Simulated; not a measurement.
H2SSi, SMILES `[SiH]S` (charge 0, multiplicity 3).

Z-matrix (Å, degrees):
```
Si
H 1 1.4965
S 1 2.1142 2 117.87
H 3 1.3476 1 98.26 2 -93.07
```
Charge 0, spin multiplicity 3.

### Question
Give the CASSCF energy (for this single-configuration triplet, the ROHF energy) and the corrected energy for frozen-core SC-NEVPT2@CASSCF(2e,2o)/cc-pVTZ // PBE0-D3(BJ)/def2-TZVP.

### Answer

```json
{
  "CASSCF energy": "-687.6073 Ha",
  "corrected_energy": "-687.8673 Ha"
}
```
